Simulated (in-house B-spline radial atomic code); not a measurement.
A radial electron density 4πr²n(r) was computed for an atom or ion in its tabulated ground configuration with an all-electron radial atomic-structure program (B-spline basis); method: Dirac-Hartree-Fock, average of configuration. Columns: r (bohr), 4πr²n(r) (electrons per bohr), bar.

```
0.000202    3.913 #
0.000256    5.572 #
0.000325    7.854 ##
0.000413    10.97 ##
0.000524    15.13 ###
0.000664    20.63 #####
0.000843    27.91 ######
 0.00107    37.32 ########
 0.00136     49.3 ###########
 0.00172    63.71 ##############
 0.00219    81.23 ##################
 0.00277    100.4 #######################
 0.00352    120.7 ###########################
 0.00446    139.3 ###############################
 0.00566    153.7 ###################################
 0.00719    160.5 ####################################
 0.00912    158.2 ####################################
  0.0116      149 ##################################
  0.0147    140.2 ################################
  0.0186    141.6 ################################
  0.0236    158.5 ####################################
    0.03    183.3 #########################################
  0.0381    195.2 ############################################
  0.0483    181.4 #########################################
  0.0613    160.6 ####################################
  0.0777    166.3 #####################################
  0.0986    190.4 ###########################################
   0.125    180.7 #########################################
   0.159    136.8 ###############################
   0.202    126.9 #############################
   0.256    144.1 ################################
   0.324    118.1 ###########################
   0.412    67.62 ###############
   0.522    50.26 ###########
   0.663    47.53 ###########
   0.841    35.39 ########
    1.07    22.78 #####
    1.35    14.67 ###
    1.72        8 ##
    2.18     3.51 #
    2.77     1.44 
    3.51   0.7885 
    4.45   0.4961 
    5.65   0.2464 
    7.17  0.08079 
     9.1  0.01551 
    11.5 0.001599 
    14.6 6.83e-05
```

Which atom or ion is it?
A. Es
B. Bk
C. Cf
D. Es+

A. The area under the curve, ∫4πr²n dr = ∫r·4πr²n d(ln r) on this logarithmic grid, is 99 electrons, which only this option has. The configuration is [Rn] 5f11 7s2.

Timing: a run of the calculation behind this needed 2.6 s (wall time) on one thread (processor not recorded).
